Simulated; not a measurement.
Results of a calculation; reference values are marked as such.
Species: Ts. Configuration: [Rn] 5f14 6d10 7s2 7p5 (a chosen configuration; the ground configuration is not known). Code: a radial shooting solver on a logarithmic mesh with Libxc functionals. Model: Dirac Kohn-Sham, PBEsol, spin-unpolarised, spherical densities, finite nucleus; open shells fill j = l - 1/2 first; Fermi nuclear charge, rms radius 6.13 fm (estimated from 0.836 A^(1/3) + 0.57 fm).

X-ray form factor f0, the Fourier transform of the density (f0(0) = 117):

sin(theta)/lambda (1/angstrom),f0 (electrons)
0.05,115.292
0.1,110.991
0.15,105.558
0.2,99.930
0.25,94.491
0.3,89.371
0.4,80.208
0.5,72.412
0.6,65.773
0.8,55.160
1,47.207
1.25,39.940
1.5,34.635
2,26.852

Run time: the calculation behind this took 0.29 s (wall time) on one thread (processor not recorded).
